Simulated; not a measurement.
Problem. The astatine anion At-, [Rn], held by a Watson sphere: a shell of charge +1 at radius R that stands for the Madelung well of a crystal (potential energy -1/R inside, -1/r outside, in hartree with lengths in bohr). Method: scalar-relativistic Kohn-Sham, PBE, spin-polarised, spherical densities, point nucleus; computed with a radial shooting solver on a logarithmic mesh with Libxc functionals. Response by self-consistent Sternheimer equations with the Hartree and adiabatic LDA kernel, the relativistic mass of each level held fixed and spin-orbit coupling left out. The sphere does not respond.

| R (bohr) | e(5d) (eV) | e(6s) (eV) | e(6p) (eV) | <r> 6p (bohr) | sum of <r^2> (bohr^2) | X-ray form factor at sin(theta)/lambda = 0.3 1/angstrom | alpha (bohr^3) |
|---|---|---|---|---|---|---|---|
| 3.52 | -38.361 | -18.562 | -6.428 | 2.736 | 88.72 | 63.676 | 54.92 |
| 3.54 | -38.345 | -18.541 | -6.410 | 2.738 | 88.80 | 63.676 | 55.18 |
| 3.57 | -38.321 | -18.510 | -6.381 | 2.740 | 88.92 | 63.677 | 55.57 |
| 3.76 | -38.168 | -18.319 | -6.202 | 2.757 | 89.65 | 63.683 | 58.07 |
| 5.06 | -37.178 | -17.196 | -5.076 | 2.829 | 93.15 | 63.698 | 73.99 |
| 6.2 | -36.447 | -16.434 | -4.297 | 2.857 | 94.73 | 63.701 | 84.74 |
| 6.45 | -36.307 | -16.291 | -4.151 | 2.861 | 94.96 | 63.701 | 86.65 |
| 6.61 | -36.221 | -16.203 | -4.062 | 2.863 | 95.09 | 63.701 | 87.79 |

Estimate the row for R = 2.69 bohr.

Solution. e(5d) (eV) -39.101; e(6s) (eV) -19.534; e(6p) (eV) -7.175; <r> 6p (bohr) 2.642; sum of <r^2> (bohr^2) 84.83; X-ray form factor at sin(theta)/lambda = 0.3 1/angstrom 63.635; alpha (bohr^3) 44.66.

Run times: 9 timed runs behind this took 0.8 to 1 s of wall time each (median 0.93 s), on one thread (processor not recorded).
